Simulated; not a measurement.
Calculated with an electronic-structure code (gas phase, PBE0-D4/def2-TZVP geometries, no zero-point term in ΔE). CCSD(T)/CBS is the MP2 limit (def2-TZVPP, def2-QZVPP) plus CCSD(T) − MP2 in def2-TZVPP, frozen cores. This one scheme is used for every species. DFT in def2-TZVPP. B3LYP here is the variant with VWN-RPA as its local correlation; programs differ in this. One conformer a species, not always the lowest.

Consider the redistribution: `CO[SiH](N)Cl` + `[SiH3]OBCl` → `CO[SiH2]N` + `[SiH3]OB(Cl)Cl`.

**Question.** Is it downhill or uphill in electronic energy at CCSD(T)/CBS, and by how much? (Estimate.)

**Answer.** The calculation gave: Uphill: ΔE = +38.5 kJ/mol.

**Question.** What do these levels give: PBE0-D4, B3LYP-D4, ωB97X-V, ωB97M-V, PBE0, MP2/def2-TZVPP, SCS-MP2/def2-TZVPP, CCSD/def2-TZVPP, CCSD(T)/def2-TZVPP, MP2/def2-QZVPP, SCS-MP2/def2-QZVPP, MP2/CBS(def2)? (An estimate is asked.)

**Answer.** The calculation gave: PBE0-D4 34.4, B3LYP-D4 36.0, ωB97X-V 36.8, ωB97M-V 37.5, PBE0 33.9, MP2/def2-TZVPP 35.2, SCS-MP2/def2-TZVPP 35.2, CCSD/def2-TZVPP 36.1, CCSD(T)/def2-TZVPP 34.7, MP2/def2-QZVPP 37.7, SCS-MP2/def2-QZVPP 37.7, MP2/CBS(def2) 39.1 kJ/mol.

Largest T1 diagnostic among the species: 0.012.

In def2-TZVPP, CCSD(T) changes the Hartree–Fock value by −8.5 kJ/mol (the triples alone add −1.4 kJ/mol) and MP2 changes it by −8.0 kJ/mol. From PBE to PBE0 (25 % exact exchange), in def2-TZVPP and without D4, ΔE moves by +3.2 kJ/mol.

Wall times of runs on species here (8 to 11 atoms): PBE0-D4/def2-TZVPP single point (4 runs), 2.9 to 4.2 s each; PBE0-D4/def2-TZVP vibrational analysis (3 runs), 1.7 to 3.2 min each. They ran on 2 to 4 threads of various AMD EPYC and Arm Neoverse processors (where recorded). Some hosts were shared, and the program was a development build.
